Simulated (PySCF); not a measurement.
Electron correlation in Po(79+) (polonium, charge +79)

Starting occupation: [He] 2s2 2p1, 2p1/2 with m_j = +1/2. Computed with PySCF 2.14 in an even-tempered Gaussian basis (16 s from 73 bohr⁻², ratio 2.4; 13 p from 94 bohr⁻², ratio 2.4; 5 d from 300 bohr⁻², ratio 2.6; 4 f from 450 bohr⁻², ratio 2.6), with X2C-1e with screened-nucleus spin-orbit coupling, Gaussian nucleus. Frozen: nothing; 5 electrons correlated; the 22 highest virtual spinors left out.

MP2 pair energies summed by pair of shells (mhartree):

```
       pair  energy  share (%)
2s1/2-2s1/2  -83.37       35.4
1s1/2-1s1/2  -70.46       29.9
2p1/2-2s1/2  -39.49       16.8
1s1/2-2s1/2  -27.56       11.7
1s1/2-2p1/2  -14.58        6.2
```

Total MP2 correlation energy: -235.46 mhartree.

At this charge the one-electron X2C treatment keeps the bare 1/r₁₂, with no two-electron picture change or Breit term. That inflates the 1s pair energies well beyond their four-component values.
